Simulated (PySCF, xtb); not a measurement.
Cu(Cp)(CO) (C6H5CuO), SMILES [O+]#[C-]->[Cu+].c1cc[cH-]c1 (of its parts, which are bonded in the computed structure), neutral, multiplicity 1.

GFN2-xTB (xtb) at its own geometry gives an orbital gap of 1.87 eV and a dipole moment of 0.68 D.

The structure is a stationary point at ωB97X-D3(BJ)/def2-SVP. The spin state was assumed, not searched. The isomer is the one that the SMILES or the coordinates give; other isomers of the formula were not compared.

What does B3LYP/def2-TZVP (PySCF) give? (An estimate is asked for; the answer gives what the named calculation found.)

gap 4.55 eV (levels -6.08 and -1.53 eV), dipole 0.63 D.
